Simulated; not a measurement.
Values are calculated unless marked as measured or tabulated.
Task: These are the eigenvalues of the occupied orbitals of an atom or ion with whole-number occupations (eV). Level of theory: scalar-relativistic Kohn-Sham, B86b exchange with PBE correlation, spin-polarised, spherical densities, point nucleus (a radial shooting solver on a logarithmic mesh with Libxc functionals).

| orbital | eigenvalue |
|---|---|
| 1s up | -93316.38 |
| 1s down | -93316.34 |
| 2s up | -16856.61 |
| 2s down | -16856.60 |
| 2p up | -14376.38 |
| 2p down | -14376.36 |
| 3s up | -4105.091 |
| 3s down | -4105.069 |
| 3p up | -3399.241 |
| 3p down | -3399.215 |
| 3d up | -2702.639 |
| 3d down | -2702.616 |
| 4s up | -968.9309 |
| 4s down | -968.8929 |
| 4p up | -737.7937 |
| 4p down | -737.7532 |
| 4d up | -477.3741 |
| 4d down | -477.3284 |
| 4f up | -191.5346 |
| 4f down | -191.4825 |
| 5s up | -190.2859 |
| 5s down | -190.1725 |
| 5p up | -124.5499 |
| 5p down | -124.4321 |
| 5d up | -51.5663 |
| 5d down | -51.2551 |
| 6s up | -34.5945 |
| 6s down | -33.1807 |
| 6p up | -21.8757 |

Which element is it, and in what charge state? The configuration may be excited. Open shells, if any, are filled with parallel spins first.

Result: Z = 84, polonium, charge +2: Po2+ in [Hg] 6p2. The list shows which subshells hold electrons but not how many an open one holds; the 1s level, -3429.3 hartree, gives Z - s = 82.8 by -(Z - s)^2/2, which with screening and relativity narrows Z to a few neighbours, and the depths of the outer levels then fix element, charge and occupations together.

The run behind this needed 0.31 s on one thread (processor not recorded).
